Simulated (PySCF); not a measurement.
Two species compared at the same levels of theory.

First species: C7H11NSi2.
InChI=1S/C7H11NSi2/c1-7-6-10(4-2-8)5-3-9-7/h3,5-6,10H,4,9H2,1H3/t10-/m1/s1

Second species: C4H7F5N2Si.
Numbering: `[CH3:1][NH:2][SiH2:3]/[N:4]=[CH:5]/[C:6]([F:7])([F:8])[C:9]([F:10])([F:11])[F:12]` (hydrogens: H13, H14, H15 on C1; H16 on N2; H17, H18 on Si3; H19 on C5)

Levels: PBE0/pcSseg-1 for dipole moment, HOMO energy, LUMO energy and HOMO–LUMO gap; GFN2-xTB for rotational constant A and rotational constant C. Geometries: GFN2-xTB. Each structure is a single optimised conformer of the isolated species, non-relativistic unless stated. Electronic properties by PySCF.

The conformers computed, where there is a choice (atom-mapped SMILES and torsion angles):
- `[CH3:1][C:2]1=[CH:3][Si@H:4]([CH2:5][C:6]#[N:7])[CH:8]=[CH:9][SiH2:10]1`: C3–Si4–C5–C6 66°
- `[CH3:1][NH:2][SiH2:3]/[N:4]=[CH:5]/[C:6]([F:7])([F:8])[C:9]([F:10])([F:11])[F:12]`: C1–N2–Si3–N4 174°, N2–Si3–N4–C5 143°, N4–C5–C6–F7 -69°, C5–C6–C9–F10 54°

(1) Which of the two has the higher LUMO energy, and by how much?

(2) Which has the higher HOMO energy?

(3) Which of the two has the higher rotational constant A, and by how much?

(4) Which of the two has the higher rotational constant C, and by how much?

(5) Which has the higher dipole moment?

(6) Which has the higher HOMO–LUMO gap?

Answers

(1) The first: -1.20 eV against -1.69 eV, a difference of 0.49 eV.

(2) The second: -6.98 eV against -7.86 eV, a difference of 0.88 eV.

(3) The first: 1.552 GHz against 1.480 GHz, a difference of 0.072 GHz.

(4) The first: 0.485 GHz against 0.364 GHz, a difference of 0.121 GHz.

(5) The first: 4.45 D against 2.97 D, a difference of 1.48 D.

(6) The first: 6.66 eV against 5.29 eV, a difference of 1.37 eV.

On the first: The dipole matches unit charges of opposite sign 0.93 Å apart (1 e·Å = 4.8032 D).

On the second: The dipole matches unit charges of opposite sign 0.62 Å apart (1 e·Å = 4.8032 D).

Of two timed runs behind this (PBE0/pcSseg-1 NMR shielding; inputs of 19 to 21 atoms), the shorter took 47 s of wall time and the longer 61 s, on one thread of Arm Neoverse V1 (where recorded). Some hosts were shared with other jobs, which can slow a run.
